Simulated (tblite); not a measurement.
Compound: ethylenetricarbonitrile, C5HN3.
Numbering: `[N:1]#[C:2][CH:3]=[C:4]([C:5]#[N:6])[C:7]#[N:8]` (hydrogens: H9 on C3)

Computed geometry: GFN2-xTB, gas phase.

Problem. List the bond lengths, angles and torsions at this level.

Solution. 
```tsv
bond	length (Å)
N1≡C2	1.146
C2–C3	1.406
C3=C4	1.351
C4–C5	1.419
C5≡N6	1.144
C4–C7	1.420
C7≡N8	1.144
C3–H9	1.083
```

A selection of angles:
```tsv
angle	degrees
N1–C2–C3	179.0
C2–C3–C4	122.6
C3–C4–C5	121.5
C3–C4–C7	123.0
C5–C4–C7	115.5
C4–C5–N6	179.7
C4–C7–N8	179.0
```

Dihedral angles: C2–C3–C4–C5 180° (antiperiplanar).

All 3 C–N bonds measure 1.144 to 1.146 Å. The 8 heavy atoms lie in one plane (0.000 Å rms). The C–C distances run from 1.351 Å (C3=C4, drawn double) to 1.420 Å (C4–C7, drawn single), a spread of 0.069 Å.

Point group: Cs (tolerance 0.08 Å). Its GFN2-xTB frequencies are all real (lowest 91 cm⁻¹).

Time: under 0.1 s. Hardware: one thread of an Arm Neoverse V2, on a shared host. That covers the optimisation of the geometry.
